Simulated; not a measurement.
Reactions of C3H9BO (`BCCCO`).

Computed with an electronic-structure code on PBE0-D4/def2-TZVP structures; ΔE is electronic, products minus reactants. CCSD(T)/CBS adds triple-zeta CCSD(T) − MP2 to the extrapolated MP2 energy (def2 sets, frozen cores). This one scheme is used for every species, atoms too. For atomizations the MP2-based limit and the directly extrapolated one differ by several kJ/mol either way, and by 10 to 25 for some Ge, Se and Sn compounds, so smaller differences from it don't rank the levels. DFT in def2-TZVPP. No spin–orbit coupling; open shells (•) take unrestricted orbitals. Spin–orbit coupling would lower the free atoms: a little for B, C, O. One conformer a species, not always the lowest. Close contacts that the SMILES don't draw, and that count in the energies: O···B 1.66 Å in `BC(C)(C)O`.

```json
{"reaction": "`BCCCO` + H–F → `OCCCF` + BH₃", "MP2/CBS(def2) (kJ/mol)": "98", "CCSD/CBS(def2) (kJ/mol)": "85", "PBE-D4 (kJ/mol)": "87", "CCSD(T)/CBS(def2) (kJ/mol)": "88"}
{"reaction": "`BCCCO` → B• + 3 C• + 9 H• + O•", "MP2/CBS(def2) (kJ/mol)": "5388", "CCSD/CBS(def2) (kJ/mol)": "5262", "PBE-D4 (kJ/mol)": "5425", "CCSD(T)/CBS(def2) (kJ/mol)": "5324"}
{"reaction": "`BCCCO` + `NCS` → `BNCS` + `CCCO`", "MP2/CBS(def2) (kJ/mol)": "-161", "CCSD/CBS(def2) (kJ/mol)": "-158", "PBE-D4 (kJ/mol)": "-163", "CCSD(T)/CBS(def2) (kJ/mol)": "-160"}
{"reaction": "`BCCCO` → `BC(C)(C)O`", "MP2/CBS(def2) (kJ/mol)": "-33", "CCSD/CBS(def2) (kJ/mol)": "-21", "PBE-D4 (kJ/mol)": "-39", "CCSD(T)/CBS(def2) (kJ/mol)": "-28"}
{"reaction": "`BCCCO` + CH₃OH → `COCCO` + `BC`", "MP2/CBS(def2) (kJ/mol)": "18", "CCSD/CBS(def2) (kJ/mol)": "14", "PBE-D4 (kJ/mol)": "10", "CCSD(T)/CBS(def2) (kJ/mol)": "14"}
{"reaction": "`BCCCO` + HCl → `BCCCCl` + H₂O", "MP2/CBS(def2) (kJ/mol)": "-42", "CCSD/CBS(def2) (kJ/mol)": "-32", "PBE-D4 (kJ/mol)": "-30", "CCSD(T)/CBS(def2) (kJ/mol)": "-34"}
{"reaction": "`BCCCO` + `N[SiH](O)F` → `BN[SiH](O)F` + `CCCO`", "MP2/CBS(def2) (kJ/mol)": "-136", "CCSD/CBS(def2) (kJ/mol)": "-135", "PBE-D4 (kJ/mol)": "-136", "CCSD(T)/CBS(def2) (kJ/mol)": "-136"}
```

Largest T1 diagnostic: 0.014, for B•.

Wall times of runs on species here (2 to 14 atoms): PBE-D4/def2-TZVPP single point (16 runs), 0.2 to 4 s each on 2 to 4 threads; PBE0-D4/def2-TZVPP single point (16 runs), 0.15 to 4.1 s each on 2 to 4 threads; CCSD(T)/def2-TZVPP single point (16 runs), 0.25 s to 3.7 min each on 2 to 4 threads, plus one NVIDIA H100 GPU for 2 of the runs; PBE0-D4/def2-TZVP vibrational analysis (13 runs), 0.8 s to 2.9 min each on 2 to 4 threads. They ran on various AMD EPYC, Arm Neoverse and Intel Xeon processors (where recorded). Some hosts and some GPUs were shared with other jobs. The program was a development build.
